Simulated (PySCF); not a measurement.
Job for PySCF: D3(BJ) and D4 dispersion corrections on C8H26N5Ta (SMILES C[N](C)[Ta]([NH2])([N](C)C)([N](C)C)[N](C)C).

```python
from pyscf import gto
from pyscf.dispersion import dftd3, dftd4

mol = gto.M(
    atom='''
    Ta    0.00583150    0.31702238    0.06284612
    N     1.91743516   -0.22326469    0.31183756
    C     2.54960298   -1.31338974   -0.40132322
    C     2.81885119    0.48468512    1.19984923
    N    -0.61312864    0.24787944    2.03673561
    C    -1.52602460    1.04085520    2.82403905
    C    -0.20468095   -0.93586821    2.77583662
    N     0.14490857    0.79794364   -1.93639203
    C    -1.00215670    0.98659524   -2.79839184
    C     1.29718134    1.51325828   -2.44861456
    N    -1.26589873   -1.20397261   -0.42472669
    C    -2.53039334   -1.48984774    0.22730170
    C    -1.07937586   -2.06044066   -1.58283000
    N    -0.36374307    2.30054468    0.27351395
    H     1.82511431   -1.84221568   -1.03771933
    H     3.36872664   -0.95344386   -1.05662152
    H     2.98650000   -2.05505276    0.29692338
    H     3.66406398    0.94004721    0.64553261
    H     3.25023566   -0.19550843    1.96154421
    H     2.28834198    1.28891951    1.72934210
    H    -1.04916465    1.42862633    3.74897337
    H    -1.91231962    1.89519264    2.25144809
    H    -2.40575895    0.44815343    3.15523633
    H     0.26043449   -0.66653113    3.74636406
    H     0.52957424   -1.52741965    2.20970386
    H    -1.06464146   -1.60061381    3.00076851
    H    -1.88083231    0.45708762   -2.40452299
    H    -1.27502113    2.06014878   -2.89712841
    H    -0.80633024    0.61630048   -3.82518701
    H     2.18348511    1.32497831   -1.82675682
    H     1.13240062    2.61310358   -2.47119352
    H     1.53067163    1.20591777   -3.48804777
    H    -3.39028358   -1.30464706   -0.44956169
    H    -2.66125698   -0.86491346    1.11885673
    H    -2.59337421   -2.55270172    0.53747468
    H    -1.04150811   -3.12751322   -1.28540575
    H    -1.90920091   -1.95910861   -2.31246725
    H    -0.14879541   -1.81493505   -2.11167088
    H    -0.49056473    2.94133811   -0.50611558
    H    -0.53900524    2.78239030    1.15064904
    ''',
    basis='def2-svp',
    charge=0, spin=0, verbose=0, max_memory=1800)
d3, d4 = {}, {}
for xc in ['hf', 'pbe', 'blyp', 'revpbe', 'tpss', 'r2scan', 'b3lyp', 'pbe0', 'bhlyp', 'camb3lyp', 'b2plyp']:
    d3[xc] = float(dftd3.DFTD3Dispersion(mol, xc=xc, version='d3bj', atm=False).get_dispersion()['energy'])
    print(f'D3(BJ) {xc:10s} {d3[xc]:14.8f} Eh')
for xc in ['hf', 'pbe', 'blyp', 'revpbe', 'tpss', 'r2scan', 'b3lyp', 'pbe0', 'bhlyp', 'camb3lyp', 'b2plyp']:
    d4[xc] = float(dftd4.DFTD4Dispersion(mol, xc={'camb3lyp': 'cam-b3lyp'}.get(xc, xc), atm=True).get_dispersion()['energy'])
    print(f'D4     {xc:10s} {d4[xc]:14.8f} Eh')
```

The log:

```
D3(BJ) hf            -0.28312974 Eh
D3(BJ) pbe           -0.04816850 Eh
D3(BJ) blyp          -0.09948057 Eh
D3(BJ) revpbe        -0.11129360 Eh
D3(BJ) tpss          -0.06166224 Eh
D3(BJ) r2scan        -0.01634993 Eh
D3(BJ) b3lyp         -0.08244249 Eh
D3(BJ) pbe0          -0.04388617 Eh
D3(BJ) bhlyp         -0.06651756 Eh
D3(BJ) camb3lyp      -0.04243206 Eh
D3(BJ) b2plyp        -0.04055156 Eh
D4     hf            -0.13629133 Eh
D4     pbe           -0.04466614 Eh
D4     blyp          -0.09189786 Eh
D4     revpbe        -0.12498579 Eh
D4     tpss          -0.05940295 Eh
D4     r2scan        -0.01400463 Eh
D4     b3lyp         -0.06916167 Eh
D4     pbe0          -0.03911380 Eh
D4     bhlyp         -0.05273521 Eh
D4     camb3lyp      -0.04000765 Eh
D4     b2plyp        -0.03172898 Eh
```

The run finished.

Cost: very roughly 0.03 core-seconds.
